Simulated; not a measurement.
Values are calculated unless marked as measured or tabulated.
All-electron atom: neutral oganesson in [Rn] 5f14 6d10 7s2 7p6 (a chosen configuration; the ground configuration is not known).

Code: a radial shooting solver on a logarithmic mesh with Libxc functionals. Model: scalar-relativistic Kohn-Sham, LDA (Slater exchange, Perdew-Wang correlation), spin-unpolarised, spherical densities, finite nucleus; Fermi nuclear charge, rms radius 6.14 fm (estimated from 0.836 A^(1/3) + 0.57 fm).

Energy parts (hartree):
part                        energy
total                  -54131.1808
kinetic                 75493.8740
electron-nucleus      -147722.1140
Hartree                 18827.7559
exchange-correlation     -730.6966

Orbitals (lengths in bohr, moments of r in powers of bohr):
| orbital | occ. | eigenvalue (hartree) | <r> |
|---|---|---|---|
| 1s | 2 | -8177.762 | 0.008808 |
| 2s | 2 | -1712.193 | 0.03709 |
| 2p | 6 | -1232.281 | 0.03877 |
| 3s | 2 | -465.3674 | 0.09766 |
| 3p | 6 | -338.3314 | 0.1093 |
| 3d | 10 | -269.7725 | 0.1015 |
| 4s | 2 | -137.0614 | 0.2082 |
| 4p | 6 | -96.06001 | 0.2387 |
| 4d | 10 | -70.06713 | 0.2470 |
| 4f | 14 | -47.03411 | 0.2331 |
| 5s | 2 | -37.95999 | 0.4066 |
| 5p | 6 | -24.07107 | 0.4780 |
| 5d | 10 | -14.38816 | 0.5353 |
| 5f | 14 | -5.69553 | 0.6112 |
| 6s | 2 | -8.16630 | 0.8022 |
| 6p | 6 | -4.12506 | 0.9995 |
| 6d | 10 | -1.33314 | 1.299 |
| 7s | 2 | -1.02995 | 1.790 |
| 7p | 6 | -0.26871 | 2.692 |

The highest occupied level is 7p at -7.312 eV. Summed over all electrons, <r^2> = 97.43 bohr^2, which gives a Langevin (diamagnetic) susceptibility term of -77.2 x 10^-6 cm^3/mol. The density falls to 0.001 e/bohr^3 at r = 4.78 bohr.

Run time: the run behind this took 0.18 s of wall time on one thread (processor not recorded).
